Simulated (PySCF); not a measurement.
## One change at a time: excitation energies

Method: TDDFT PBE0/def2-SVPD, vertical, gas phase, core orbitals frozen in the response in PySCF. Geometries: PBE0-D3(BJ)/def2-SVP; one conformer of each isolated species. Triplets are in the Tamm–Dancoff approximation. 'Strongest' means the level of largest summed f among the lowest 15 singlets; it needn't be the same kind of state in each. Atoms past krypton carry core potentials; spin–orbit coupling is left out.

Parent: Ga(NH3)F3, `[NH3]->[Ga]([F])([F])[F]`, with lowest singlet excitation energy 8.14 eV, HOMO energy -10.54 eV, lowest triplet energy 7.89 eV, oscillator strength of the strongest level 0.18, energy of the strongest computed level 8.30 eV, HOMO–LUMO gap 9.45 eV. Its spectrum: 8.14 eV (f 0.000); 8.30 eV (f 0.180); 8.31 eV (f 0.051 summed over 2 states); 8.41 eV (f 0.082 summed over 2 states); 9.45 eV (f 0.000).

Shifts from the parent:

```tsv
change	SMILES	Δ S1 (eV)	Δ HOMO (eV)	Δ T1 (eV)	Δ f (strongest)	Δ strongest (eV)	Δ gap (eV)
donor: NH3 to NH2Me	C[NH2]->[Ga]([F])([F])[F]	-0.06	+0.37	-0.21	-0.09	-0.22	-0.10
donor: NH3 to AsH3	[F][Ga]([F])([F])<-[AsH3]	-0.69	+0.80	-1.22	+0.19	-0.85	-0.95
donor: NH3 to OCMe2	CC(C)=[O]->[Ga]([F])([F])[F]	-2.99	+0.71	-3.26	-0.07	-0.33	-2.17
donor: NH3 to TeMe2	C[Te](C)->[Ga]([F])([F])[F]	-3.00	+2.35	-3.24	+0.03	-1.79	-2.92
donor: NH3 to SbMe3	[CH3][Sb]([CH3])([CH3])->[Ga]([F])([F])[F]	-1.47	+2.21	-2.10	+0.27	-1.27	-1.75
donor: NH3 to H2S	[F][Ga]([F])([F])<-[SH2]	-0.97	+0.47	-1.24	-0.01	-0.73	-0.66
donor: NH3 to SeMe2	C[Se](C)->[Ga]([F])([F])[F]	-1.95	+1.87	-2.22	+0.01	-1.48	-1.75
```

(1) Predict the same shifts for this change: donor: NH3 to CO (`[O+]#[C-]->[Ga]([F])([F])[F]`).

Answers

(1) Δ lowest singlet excitation energy -1.10 eV, Δ HOMO energy -0.72 eV, Δ lowest triplet energy -1.58 eV, Δ oscillator strength of the strongest level -0.14, Δ energy of the strongest computed level -0.98 eV, Δ HOMO–LUMO gap -1.24 eV. Spectrum: 7.04 eV (f 0.002 summed over 2 states); 7.14 eV (f 0.000); 7.16 eV (f 0.000 summed over 2 states); 7.18 eV (f 0.002); 7.25 eV (f 0.000). S1 falls most with donor: NH3 to OCMe2 and donor: NH3 to TeMe2 (-3.00 eV); all changes lower it. S1 is simply the lowest singlet of each species and needn't be the same kind of state throughout. Over these 8 changes the shifts of S1 and of the HOMO–LUMO gap correlate with r = 0.94.

Lowest levels of each derivative:
- `[O+]#[C-]->[Ga]([F])([F])[F]`: 7.04 eV (f 0.002 summed over 2 states); 7.14 eV (f 0.000); 7.16 eV (f 0.000 summed over 2 states)
- `C[NH2]->[Ga]([F])([F])[F]`: 8.07 eV (f 0.089); 8.28 eV (f 0.000); 8.46 eV (f 0.037 summed over 2 states)
- `[F][Ga]([F])([F])<-[AsH3]`: 7.45 eV (f 0.365); 7.66 eV (f 0.034); 7.67 eV (f 0.034)
- `CC(C)=[O]->[Ga]([F])([F])[F]`: 5.14 eV (f 0.000); 6.88 eV (f 0.002); 6.96 eV (f 0.001)
- `C[Te](C)->[Ga]([F])([F])[F]`: 5.14 eV (f 0.002); 6.07 eV (f 0.107); 6.50 eV (f 0.209)
- `[CH3][Sb]([CH3])([CH3])->[Ga]([F])([F])[F]`: 6.66 eV (f 0.083); 6.67 eV (f 0.084); 7.03 eV (f 0.450)
- `[F][Ga]([F])([F])<-[SH2]`: 7.17 eV (f 0.000); 7.57 eV (f 0.175); 8.10 eV (f 0.000)
- `C[Se](C)->[Ga]([F])([F])[F]`: 6.18 eV (f 0.001); 6.82 eV (f 0.191); 7.15 eV (f 0.008)

Timing: 9 timed runs behind this (TDDFT PBE0/def2-SVPD; inputs of 6 to 17 atoms) took 18 s to 6.3 min of wall time each (median 70 s), on one thread of various Arm Neoverse and Intel Xeon processors. The hosts were shared, so the times are rough.
